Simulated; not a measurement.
A set of 12 reactions (redistribution), with CCSD(T)/CBS values in kJ/mol:

| reaction | ΔE |
| --- | --- |
| `Cl[SiH2]C#C[SiH2]Cl` + `CN([SiH2]F)[SiH2]Cl` → `CN([SiH2]Cl)[SiH2]Cl` + `F[SiH2]C#C[SiH2]Cl` | 3.8 |
| `[CH3][Mg][O][SiH3]` + `[NH2][AlH][CH2]Br` → `[NH2][Mg][O][SiH3]` + `[CH3][AlH][CH2]Br` | 41.7 |
| `FB1CC1Cl` + `[OH][Al-]1([F])[O]C(C(F)(F)F)=CC(C(F)(F)F)=[O+]1` → `OB1CC1Cl` + `FC(F)(F)C1=CC(C(F)(F)F)=[O+][Al-]([F])([F])[O]1` | -54.0 |
| `N[SiH2]O[SiH2]N` + `O[SiH](P)S` → `N[SiH2][SiH](O)S` + `N[SiH2]OP` | 170.1 |
| `[NH2][GeH2][Cl]` + `CC[SiH2]F` → `[NH2][GeH]([F])[Cl]` + `CC[SiH3]` | 69.7 |
| `S[SiH2][SeH]` + `CN[SiH2][SiH3]` → `C[SiH](S)[SeH]` + `N[SiH2][SiH3]` | -92.6 |
| `B[NH][GeH]([CH3])[F]` + `CB(N)F` → `[CH3][GeH]([F])[F]` + `BNB(C)N` | 9.1 |
| `CO[SiH2]N[SiH2]Cl` + `N[SiH2]CF` → `CO[SiH2][SiH2]N` + `FCN[SiH2]Cl` | 113.8 |
| `C[CH2][AlH][OH]` + `C[Si](O)(Br)O[SiH3]` → `C[CH2][AlH][O][SiH3]` + `C[Si](O)(O)Br` | -4.1 |
| `BC[SiH2][NH][AlH2]` + `FCSC[SiH3]` → `FC[SiH2][NH][AlH2]` + `BCSC[SiH3]` | 26.2 |
| `[OH][Hf]([F])([Cl])[SeH]` + `[OH][Al]([OH])[Br]` → `[OH][Hf]([F])([Cl])[Br]` + `[OH][Al]([OH])[SeH]` | -14.4 |
| `[SiH3][SiH]1B[SiH2]1` + `C[SiH2][TeH]` → `C[SiH]1B[SiH2]1` + `[SiH3][SiH2][TeH]` | 16.2 |

Isolated molecules relaxed with PBE0-D4/def2-TZVP; ΔE leaves out vibrations. CCSD(T)/CBS is the MP2 limit (def2-TZVPP, def2-QZVPP) plus CCSD(T) − MP2 in def2-TZVPP, frozen cores. This one scheme is used for every species. Functionals use def2-TZVPP. B3LYP here is the variant with VWN-RPA as its local correlation; programs differ in this. def2 core potentials past Kr. For Br, Ge, Hf, Mg, Se, Te outer-core shells are correlated without core-valence functions, which leaves a few kJ/mol of doubt a bond. Scalar relativity is left out up to krypton. Each species was taken in one conformer, which may not be the lowest. Close contacts that the SMILES don't draw, and that count in the energies: Br···Al 2.84 Å in `[NH2][AlH][CH2]Br`; Al···F 2.01 Å in `FC[SiH2][NH][AlH2]`.

Problem. Give the mean, mean absolute and largest difference (level minus CCSD(T)/CBS, kJ/mol) for: r2SCAN-D4, ωB97X-V, r2SCAN, B3LYP, HF/def2-TZVPP, MP2/def2-TZVPP, SCS-MP2/def2-TZVPP, CCSD/def2-TZVPP, CCSD(T)/def2-TZVPP, HF/def2-QZVPP, MP2/def2-QZVPP, SCS-MP2/def2-QZVPP, MP2/CBS(def2), CCSD/CBS(def2). (Estimate.)

Solution. The program gave:
| level | mean | mean absolute | largest |
| --- | --- | --- | --- |
| r2SCAN-D4 | -1.3 | 2.3 | -8.6 |
| ωB97X-V | -2.2 | 3.4 | -9.0 |
| r2SCAN | -1.2 | 2.5 | -9.3 |
| B3LYP | -0.7 | 4.1 | -10.3 |
| HF/def2-TZVPP | 0.8 | 3.5 | 11.4 |
| MP2/def2-TZVPP | 1.0 | 2.5 | 7.2 |
| SCS-MP2/def2-TZVPP | 0.5 | 1.9 | 3.9 |
| CCSD/def2-TZVPP | 0.1 | 1.7 | 3.8 |
| CCSD(T)/def2-TZVPP | 0.0 | 1.7 | -4.7 |
| HF/def2-QZVPP | 0.6 | 3.6 | 11.5 |
| MP2/def2-QZVPP | 0.9 | 2.5 | 7.7 |
| SCS-MP2/def2-QZVPP | 0.3 | 1.7 | 6.3 |
| MP2/CBS(def2) | 1.0 | 2.8 | 8.3 |
| CCSD/CBS(def2) | 0.1 | 0.9 | -1.9 |

The largest T1 diagnostic in the set is 0.016, for `[SiH3][SiH]1B[SiH2]1` (customary mark 0.02).

CCSD(T)/CBS is a level of theory with its own doubt, and the functionals carry their triple-zeta basis error, so these figures describe this set and don't rank the functionals.

Wall-clock times of runs on species here (6 to 18 atoms): PBE0-D4/def2-TZVPP single point (48 runs), 1.3 to 14 s each on 2 to 11 threads, plus one NVIDIA H100 GPU for 6 of the runs; r2SCAN-D4/def2-TZVPP single point (48 runs), 2 to 18 s each on 2 to 11 threads, plus one NVIDIA H100 GPU for 6 of the runs; MP2/def2-QZVPP single point (46 runs), 4.6 to 46 s each on 2 to 11 threads, plus one NVIDIA H100 GPU for 9 of the runs; CCSD(T)/def2-QZVPP single point (2 runs), 20 to 43 s each on one NVIDIA H100 GPU, with 2 threads; CCSD(T)/def2-TZVPP single point (48 runs), 3.1 s to 13 min each on 2 to 11 threads, plus one NVIDIA H100 GPU for 12 of the runs; PBE0-D4/def2-TZVP vibrational analysis (31 runs), 45 s to 4.8 min each on 2 to 4 threads, plus one NVIDIA H100 GPU for 2 of the runs. They ran on various AMD EPYC, Arm Neoverse and Intel Xeon processors (where recorded). Some hosts and some GPUs were shared, so the times are rough. The program was a development build.
